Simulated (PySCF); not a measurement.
C4H5B.
Numbering: `[BH:1]1[CH:2]=[CH:3][CH:4]=[CH:5]1` (hydrogens: H6 on B1; H7 on C2; H8 on C3; H9 on C4; H10 on C5)

Computed by this run: PySCF 2.14.0, BHandHLYP/cc-pVDZ geometry optimisation, gas phase; density fitting, grid level 1; the optimiser is geomeTRIC in internal coordinates, started from a GFN2-xTB structure.

Step 0: E = -4901.1468 eV
```
atom  x, y, z in Å  |  force x, y, z in eV/Å
B1     -0.0836    1.3023    0.1329    0.069  -1.092  -0.110
C2     -1.2363    0.2614   -0.1322   -0.440  -0.031  -0.059
C3     -0.6759   -0.9502   -0.1952   -0.344   0.261  -0.021
C4      0.7966   -0.8744    0.0002    0.309   0.285   0.074
C5      1.1964    0.3859    0.1947    0.440   0.016   0.059
H6     -0.1601    2.4586    0.2539   -0.047   0.768   0.079
H7     -2.2957    0.4214   -0.2494   -0.224   0.040  -0.023
H8     -1.1747   -1.8928   -0.3624   -0.203  -0.165  -0.047
H9      1.4140   -1.7593   -0.0230    0.228  -0.148   0.017
H10     2.2282    0.6520    0.3580    0.213   0.064   0.029
```

Q: Estimate the geometry and energy of step 1. (The exact step hangs on the optimiser's Hessian estimate; all steps are aligned on step 0, rigid shifts and turns removed.)

A: E = -4901.1849 eV, largest force 0.167 eV/Å
```
atom  x, y, z in Å  |  force x, y, z in eV/Å
B1     -0.0824    1.2769    0.1316   -0.009   0.167   0.010
C2     -1.2610    0.2589   -0.1326    0.084   0.004   0.008
C3     -0.6874   -0.9463   -0.1974   -0.039  -0.080  -0.007
C4      0.8076   -0.8698    0.0025    0.047  -0.072   0.001
C5      1.2203    0.3860    0.1987   -0.084  -0.007  -0.011
H6     -0.1591    2.4671    0.2509    0.003  -0.068  -0.003
H7     -2.3246    0.4245   -0.2499    0.004   0.010   0.003
H8     -1.1935   -1.8931   -0.3698    0.022   0.019   0.002
H9      1.4335   -1.7586   -0.0182   -0.024   0.017  -0.004
H10     2.2554    0.6590    0.3617   -0.005   0.010   0.002
```

The energy changes by -0.0381 eV. The first-order estimate −F·Δx gives -0.0875 eV and the mean of the old and new forces, exact on a quadratic surface, -0.0389 eV. The step makes an angle of 41° with the force vector and moves no atom by more than 0.029 Å.

The cost below is that of the whole optimisation. On one thread, Arm Neoverse N1 (aarch64), no GPU, shared host with 64 logical CPUs at a one-minute load of 51, this took 21 s and 0.44 GiB of memory at its peak.
